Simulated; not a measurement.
The numbers below are computed, except where a source is named.
How relativity changes the ionisation of the thorium ion Th2+ ([Rn] 5f1 6d1) to Th3+ ([Rn] 5f1). Spin-unpolarised spherical Kohn-Sham, PBEsol, point nucleus unless stated (finite: rms radius 5.7848 fm), a radial shooting solver on a logarithmic mesh with Libxc functionals. A level marked "c x" has the speed of light scaled by that factor and shares open shells by 2j + 1; other Dirac levels either fill j = l - 1/2 first or share by 2j + 1.

| level | E(Th2+) (hartree) | E(Th3+) (hartree) | IE (eV) | HOMO | <r> HOMO (bohr) |
|---|---|---|---|---|---|
| non-rel. | -24358.0925 | -24357.4096 | 18.581 | 6d | 2.734 |
| scalar-rel. | -26440.3796 | -26439.7361 | 17.511 | 6d | 2.853 |
| scalar-rel., finite nucleus | -26426.2491 | -26425.6056 | 17.513 | 6d | 2.853 |
| Dirac, 2j+1 shares | -26529.2223 | -26528.5802 | 17.471 | 5f7/2 | 1.682 |
| Dirac, low j first | -26529.2482 | -26528.5935 | 17.813 | 5f5/2 | 1.641 |
| Dirac, 2j+1 shares, finite nucleus | -26514.8358 | -26514.1937 | 17.473 | 5f7/2 | 1.681 |
| Dirac, c x 0.85 | -27782.8308 | -27782.2024 | 17.099 | 5f7/2 | 1.844 |
| Dirac, c x 1.25 | -25616.4755 | -25615.8192 | 17.857 | 6d5/2 | 2.838 |

NIST Atomic Spectra Database: 18.32 eV (semi-empirical). The relativistic part of the total energy of Th2+ is -2157 hartree (Dirac, 2j+1 shares, finite nucleus), 8.9 % of the non-relativistic value. Spin polarisation and multiplet splitting of open shells are left out at every level.

Beside tabulated values, note that relativity, absent from the non-relativistic runs, is large for the heavy elements, and spin-unpolarised runs miss the spin-polarisation part of the exchange energy of open shells, and scalar-relativistic runs lack spin-orbit coupling.

Cost: 16 timed runs behind this needed 0.14 to 0.28 s of wall time each (median 0.23 s), on one thread (processor not recorded).
